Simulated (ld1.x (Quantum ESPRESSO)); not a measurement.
**Varying the TM potential for Fr**

Base potential:

ld1.x (Quantum ESPRESSO) 7.5 input, shortened:

```
&input
   title='Fr', zed=87., rel=1, dft='PBE', iswitch=3,
   config='[Rn] 6d-2 7s1 7p0'
 /
 &inputp
   pseudotype=2, tm=.true., lloc=0,
   nlcc=.false.
 /
3
7P  2  1   0.00   0.00  4.20  4.20  0.0
6D  3  2  -2.00   0.20  4.10  4.10  0.0
7S  1  0   1.00   0.00  4.20  4.20  0.0
 &test
   configts(1)='7s1 7p0'
 /
```

All-electron outer shells of the reference configuration (PBE, scalar-relativistic, ld1.x):

```
shell  level (eV)  outermost node (bohr)  outermost maximum (bohr)
   6p      -12.21                   1.01                      1.93
   7s       -2.17                   2.12                      4.58
   7p       -0.61                   2.81                      7.00
```

Cutoffs, loose and tight: the cutoffs (Ry, on a coarse ladder) from which the occupation-weighted sum of valence levels, in a spherical-Bessel basis at the reference potential, stays within 10 and 1 mRy of its value at 400 Ry. They do not see the model core or the augmentation charge, which bear on the density cutoff. Test errors are all-electron minus pseudo excitation energies from the reference, over the configurations 7s0.5 7p0; 7s0 7p1. A dash means not determined; rows that change the core or the reference have their own tests.

A true bound ghost makes a file unfit for plane-wave use even where its test errors are small: the radial tests pick states by their node count and pass the ghost by.

```csv
change,outcome,"cutoff, loose","cutoff, tight",bound ghosts,largest test error (meV)
base,generated,6 Ry,6 Ry,p,+143
core correction a·sin(br)/r model core inside 1.70 bohr,generated,6 Ry,6 Ry,p,-14
core correction a·sin(br)/r model core inside 2.14 bohr,generated,6 Ry,6 Ry,p,-14
core correction a·sin(br)/r model core inside 2.44 bohr,generated,6 Ry,6 Ry,p,-14
core correction a·sin(br)/r model core inside 2.82 bohr,generated,6 Ry,6 Ry,p,-14
core correction a·sin(br)/r model core inside 3.30 bohr,generated,6 Ry,6 Ry,p,-12
core correction a·sin(br)/r model core inside 4.02 bohr,generated,6 Ry,6 Ry,p,+2.6
core correction a·sin(br)/r model core inside 4.42 bohr,generated,6 Ry,6 Ry,p,+13
```

Question: What comes out with this change to the base: core correction a·sin(br)/r model core inside 3.60 bohr?

Answer: outcome: generated; cutoff, loose: 6 Ry; cutoff, tight: 6 Ry; bound ghosts: p; largest test error (meV): -7.4.

Question: What comes out with this change to the base: core correction a·sin(br)/r model core inside 4.80 bohr?

Answer: outcome: generated; cutoff, loose: 6 Ry; cutoff, tight: 6 Ry; bound ghosts: p; largest test error (meV): +24.

Cost: 10 timed runs behind this needed 0.76 to 0.81 s of wall time each (median 0.77 s), on one thread (processor not recorded).
